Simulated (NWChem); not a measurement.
System: CH8BP; SMILES of its parts CB.P

NWChem input:

```
start job
memory heap 200 mb stack 900 mb global 1100 mb
geometry units angstroms noautoz
  B      0.719122    -0.648190     0.000402
  H      1.407459    -0.558396    -1.012168
  H      1.407046    -0.558291     1.013250
  C     -0.403400    -1.806521     0.000304
  H      0.110791    -2.782437     0.000255
  H     -1.054202    -1.799229    -0.890492
  H     -1.054236    -1.799279     0.891110
  P     -0.113655     1.117818     0.000299
  H     -0.959451     1.484947     1.079265
  H     -0.957656     1.485848    -1.079757
  H      0.769755     2.224166     0.001546
end
basis spherical
  * library 6-31+g*
end
dft
  xc hfexch
  iterations 150
  vectors input atomic output neutral.movecs
end
task dft energy
charge 1
dft
  odft
  mult 2
  vectors input atomic output cation.movecs
end
task dft energy
```

The geometry was optimised at PBE0/def2-SVP.

Ions are spin-unrestricted doublets at the neutral geometry; other ion states weren't tried.

### Question
Predict the main results of this run. (Hartree-Fock/6-31+G* (spherical d), vertical spin-unrestricted ions.) Quantities: basis functions; vertical ionisation energy, ΔSCF (eV); −ε(HOMO) (eV).

### Answer
```
Property                               Value
-------------------------------------  -----
number of basis functions                 74
vertical ionisation energy, ΔSCF (eV)   9.95
−ε(HOMO) (eV)                          11.28
```
